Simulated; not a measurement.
Task: Species: No. Configuration: [Rn] 5f14 7s2. Method: scalar-relativistic Kohn-Sham, PBEsol, spin-unpolarised, spherical densities, finite nucleus; Fermi nuclear charge, rms radius 5.9 fm (estimated from 0.836 A^(1/3) + 0.57 fm); hard spherical wall at 3.5 bohr; computed with a radial shooting solver on a logarithmic mesh with Libxc functionals. Some entries of the table are withheld. Estimate them.

orbital  occ.  eigenvalue (eV)  <r^2> (bohr^2)
1s          2              (1)       0.0001928
2s          2        -29192.43        0.002839
2p          6        -23241.68        0.002707
3s          2        -7593.444             (2)
3p          6        -5979.138         0.02052
3d         10        -4796.105         0.01727
4s          2        -2033.868         0.08247
4p          6        -1508.922         0.09945
4d         10        -1058.159          0.1074
4f         14        -608.0543          0.1006
5s          2        -460.9266          0.3327
5p          6        -291.3595          0.4333
5d         10        -135.6121          0.5836
6s          2         -53.6393           1.651
6p          6         -16.2002           2.662
5f         14           4.6207           1.334
6d          0          14.3326             (3)
7s          2          16.3891           5.209
7p          0          34.7312           5.323
6f          0          43.2081           5.271

Result: 
(1) 1s eigenvalue (eV): -149879.9
(2) 3s <r^2> (bohr^2): 0.01825
(3) 6d <r^2> (bohr^2): 4.217

Cost: the calculation behind this needed 0.18 s of wall time on one thread (processor not recorded).
